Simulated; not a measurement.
Computed with an electronic-structure code on PBE0-D4/def2-TZVP structures; ΔE is electronic, products minus reactants. CBS: MP2 limit from def2 TZ/QZ plus the TZ coupled-cluster correction, frozen cores. This one scheme is used for every species. Double bonds are as drawn, so ΔE can hold a change between cis and trans. DFT in def2-TZVPP. Each species was taken in one conformer, which may not be the lowest.

Consider the substitution at a C–Si bond: `N/C=C/[SiH3]` + NH₃ → `N/C=C\N` + SiH₄.

| level | ΔE (kJ/mol) | difference from CCSD(T)/CBS |
| --- | --- | --- |
| PBE-D4 | 65.0 | -4.4 |
| B97M-V | 73.3 | 3.9 |
| r2SCANh-D4 | 70.1 | 0.7 |
| ωB97X-V | 64.4 | -5.0 |
| PBE | 63.7 | -5.7 |
| PBE0 | 66.1 | -3.3 |
| r2SCANh | 69.6 | 0.2 |
| r2SCAN0 | 70.0 | 0.6 |
| LC-ωPBE | 64.9 | -4.5 |
| MP2/def2-TZVPP | 72.4 | 3.0 |
| CCSD/def2-TZVPP | 66.8 | -2.6 |
| CCSD(T)/def2-TZVPP | 67.1 | -2.3 |
| HF/def2-QZVPP | 66.6 | -2.8 |
| SCS-MP2/def2-QZVPP | 69.8 | 0.4 |
| MP2/CBS(def2) | 74.7 | 5.3 |
| CCSD/CBS(def2) | 69.1 | -0.3 |
| CCSD(T)/CBS | 69.4 | 0 |

Largest T1 diagnostic among the species: 0.012.

From BLYP to BHLYP (50 % exact exchange), in def2-TZVPP and without D4, ΔE moves by +3.7 kJ/mol. Leaving LDA and LC-ωPBE aside and taking each functional with its dispersion term where it has one, the values, not all of them listed here, spread over 9.9 kJ/mol, from CAM-B3LYP-D4 to B97M-V. LDA lies −7.4 kJ/mol from PBE without D4. At CCSD(T), def2-SVP lies −19.6 kJ/mol from the extrapolated value and def2-TZVPP −2.3 kJ/mol.

CCSD(T)/CBS has its own doubt, a few kJ/mol and more with outer-core shells, so smaller differences from it don't rank the levels.

Wall times of runs on species here (4 to 11 atoms): PBE0-D4/def2-TZVPP single point (4 runs), 0.45 to 2.9 s each; B3LYP-D4/def2-TZVPP single point (4 runs), 0.65 to 4.6 s each; PBE0-D4/def2-TZVP relaxation (4 runs), 2 to 24 s each; PBE0-D4/def2-TZVP vibrational analysis (4 runs), 7.5 s to 2.4 min each. They ran on 2 threads of various AMD EPYC, Arm Neoverse and Intel Xeon processors (where recorded). Some hosts were shared, so the times are rough. The program was a development build.
